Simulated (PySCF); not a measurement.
Intended: H2AlFO2 (SMILES [OH][Al]([OH])[F]), singlet, at a GFN2-xTB geometry (such geometries of metal compounds can be far from the true shape), PBE0/6-31G, TDA in PySCF.

Here is a job for PySCF.
```python
from pyscf import gto, scf, dft, tdscf

mol = gto.M(
    atom='''
Al    0.00119955    0.00151916   -0.00023626
F    -1.28095269   -1.03138307   -0.08172451
O    -0.13699250    1.39552673   -0.85997767
H     0.32417745    2.19451172   -1.07231224
O     1.33034136   -0.37737635    0.90371988
H     1.64201168   -1.07701625    1.46096657
''',
    basis='6-31g',
    verbose=4,
)

mf = dft.RKS(mol)
mf.xc = 'pbe0'
mf.kernel()
td = mf.TDDFT_TDA()
td.nstates = 5
td.kernel()
td.analyze()
```

The log (banner, timings and long lists left out):

```
XC library pyscf.dft.libxc version 7.1.2
    S. Lehtola, C. Steigemann, M. J. T. Oliveira, and M. A. L. Marques,  SoftwareX 7, 1–5 (2018)
XC functionals = pbe0
    C. Adamo and V. Barone,  J. Chem. Phys. 110, 6158 (1999)
    M. Ernzerhof and G. E. Scuseria,  J. Chem. Phys. 110, 5029 (1999)
radial grids:
    Treutler-Ahlrichs [JCP 102, 346 (1995); DOI:10.1063/1.469408] (M4) radial grids

becke partition: Becke, JCP 88, 2547 (1988); DOI:10.1063/1.454033
pruning grids: <function nwchem_prune>
grids dens level: 3
symmetrized grids: False
atomic radii adjust function: <function treutler_atomic_radii_adjust>
small_rho_cutoff = 0
Set gradient conv threshold to 3.16228e-05
Initial guess from minao.
tot grids = 81224
init E= -493.849108857381
  HOMO = -0.463572370900367  LUMO = -0.0958763689868385  gap/eV = 10.00552
cycle= 1 E= -493.358819141968  delta_E= 0.49  |g|= 1.17  |ddm|= 2.24
  HOMO = -0.161515514946438  LUMO = 0.0199662986512552  gap/eV = 4.93837
cycle= 2 E= -493.077491608583  delta_E= 0.281  |g|=  1.7  |ddm|= 1.86
  HOMO = -0.342268917379309  LUMO = -0.0225061021274549  gap/eV = 8.70119
cycle= 3 E= -493.610728589637  delta_E= -0.533  |g|= 0.0524  |ddm|= 1.12
  HOMO = -0.329710158654093  LUMO = -0.0215509171134562  gap/eV = 8.38544
cycle= 4 E= -493.610864589675  delta_E= -0.000136  |g|= 0.0533  |ddm|= 0.0763
  HOMO = -0.332957382054062  LUMO = -0.0213175870544042  gap/eV = 8.48015
cycle= 5 E= -493.61134268696  delta_E= -0.000478  |g|= 0.00228  |ddm|= 0.0336
  HOMO = -0.332892563847486  LUMO = -0.0209374803375073  gap/eV = 8.48873
cycle= 6 E= -493.611344152774  delta_E= -1.47e-06  |g|= 0.000357  |ddm|= 0.00367
  HOMO = -0.33296746867226  LUMO = -0.0209751569308114  gap/eV = 8.48974
cycle= 7 E= -493.611344181146  delta_E= -2.84e-08  |g|= 4.63e-05  |ddm|= 0.000359
  HOMO = -0.33296768993259  LUMO = -0.0209766168169268  gap/eV = 8.48971
cycle= 8 E= -493.611344181381  delta_E= -2.35e-10  |g|= 4.14e-05  |ddm|= 6.61e-05
  HOMO = -0.332967791564634  LUMO = -0.0209766539356573  gap/eV = 8.48971
cycle= 9 E= -493.611344181713  delta_E= -3.32e-10  |g|= 2.45e-06  |ddm|= 2.82e-05
  HOMO = -0.332967406225234  LUMO = -0.0209766285991848  gap/eV = 8.48970
Extra cycle  E= -493.611344181711  delta_E= 1.71e-12  |g|= 3.22e-06  |ddm|= 4.57e-06
converged SCF energy = -493.611344181711
Traceback (most recent call last):
  File "input.py", line 19, in <module>
  File "site-packages/pyscf/scf/hf.py", line 1813, in __getattr__
AttributeError: 'RKS' object has no attribute 'TDDFT_TDA'
```

**Question.** Why isn't this the intended calculation, and what should change?

**Answer.** The class name is misspelt. The run stops with an error: `AttributeError: 'RKS' object has no attribute 'TDDFT_TDA'`. Mend: TDA.
```diff
 mf.kernel()
-td = mf.TDDFT_TDA()
+td = mf.TDA()
 td.nstates = 5
```
The mended run converges to -493.61134 Eh.
